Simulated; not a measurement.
The numbers below are computed, except where a source is named.
Task: The mean radii <r> (bohr) of the occupied orbitals of an atom or ion are listed with their occupations. Level of theory: Dirac Kohn-Sham, PBE, spin-unpolarised, spherical densities, finite nucleus; Fermi nuclear charge, rms radius of each element as measured or else 0.836 A^(1/3) + 0.57 fm (a radial shooting solver on a logarithmic mesh with Libxc functionals).

| orbital | occ. | <r> |
|---|---|---|
| 1s1/2 | 2 | 0.01457 |
| 2s1/2 | 2 | 0.06041 |
| 2p1/2 | 2 | 0.04917 |
| 2p3/2 | 4 | 0.05883 |
| 3s1/2 | 2 | 0.1552 |
| 3p1/2 | 2 | 0.1460 |
| 3p3/2 | 4 | 0.1625 |
| 3d3/2 | 4 | 0.1402 |
| 3d5/2 | 6 | 0.1451 |
| 4s1/2 | 2 | 0.3122 |
| 4p1/2 | 2 | 0.3073 |
| 4p3/2 | 4 | 0.3315 |
| 5s1/2 | 2 | 0.5330 |

Name the element and its charge. Open shells, if any, are shared by 2j + 1.

Result: Z = 88, radium, charge +50: Ra50+ in [Kr] 5s2. The 1s radius gives Z: for a bare nucleus <r> = (2 gamma + 1)/(2Z) with gamma = sqrt(1 - (Z/c)^2), 0.01439 bohr for Z = 88, and screening makes it slightly larger (0.01457 here). The occupations add up to 38, and the charge is Z minus that.

Time and hardware: the run behind this took 0.13 s of wall time on one thread (processor not recorded).
